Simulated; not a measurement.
Values are calculated unless marked as measured or tabulated.
Rn2+, configuration [Hg] 6p4 (the NIST ground configuration). Level of theory: Dirac Kohn-Sham, Slater X-alpha with alpha = 0.816, spin-unpolarised, spherical densities, finite nucleus; open shells are shared between the two j in proportion to 2j + 1; Fermi nuclear charge, rms radius 5.6915 fm (a radial shooting solver on a logarithmic mesh with Libxc functionals). Some entries of the table are withheld. Estimate them.

orbital,occ.,eigenvalue (hartree),<r> (bohr)
1s1/2,2,-3620.281,0.01504
2s1/2,2,(1),0.06248
2p1/2,2,(2),0.05095
2p3/2,4,(3),0.06037
3s1/2,2,-162.8822,0.1624
3p1/2,2,-151.7889,0.1529
3p3/2,4,-128.8030,0.1700
3d3/2,4,(4),0.1471
3d5/2,6,(5),0.1523
4s1/2,2,-39.55273,0.3557
4p1/2,2,-34.62312,0.3552
4p3/2,4,-28.82323,0.3904
4d3/2,4,-20.76762,0.3907
4d5/2,6,-19.68246,0.4016
4f5/2,6,-9.13393,0.4013
4f7/2,8,-8.86952,0.4070
5s1/2,2,-8.26776,0.7653
5p1/2,2,-6.46306,(6)
5p3/2,4,-5.23318,(7)
5d3/2,4,-2.62331,1.042
5d5/2,6,-2.45437,1.076
6s1/2,2,-1.53316,1.785
6p1/2,1.33333,-1.07451,2.037
6p3/2,2.66667,-0.90337,2.273

Answer. 
(1) 2s1/2 eigenvalue (hartree): -660.4908
(2) 2p1/2 eigenvalue (hartree): -636.4430
(3) 2p3/2 eigenvalue (hartree): -534.9682
(4) 3d3/2 eigenvalue (hartree): -110.5202
(5) 3d5/2 eigenvalue (hartree): -105.6930
(6) 5p1/2 <r> (bohr): 0.8055
(7) 5p3/2 <r> (bohr): 0.8890

Cost: the run behind this took 0.18 s of wall time on one thread (processor not recorded).
